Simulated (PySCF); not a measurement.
Al2(mu-Me)2(OH)4 (C2H10Al2O4), SMILES [OH][Al]([CH3])[OH].[OH][Al]([OH])[CH3] (of the two monomers; the molecule is their bridged dimer), neutral, multiplicity 1.

Geometry optimised at B3LYP-D3(BJ)/def2-SVP. The isomer is the one that the SMILES or the coordinates give; other isomers of the formula were not compared. Other conformers were not sampled.

Level of theory: ωB97X/def2-SVP (PySCF).

The molecule is in vacuum.

Computed frontier levels, gap, dipole moment and polarisability:
```yaml
highest_occupied_level: -10.47 eV
lowest_empty_level: 2.64 eV
orbital_gap: 13.11 eV
dipole_moment: 0.112 e·Å
quadrupole, principal values (traceless, Buckingham form, about the centre of nuclear charge): -17.49, 3.94, 13.56 D·Å
mean_static_polarisability: 69.1 bohr³ (10.23 Å³)
polarisability_principal_values: 63.7, 69.5, 74.0 bohr³
```
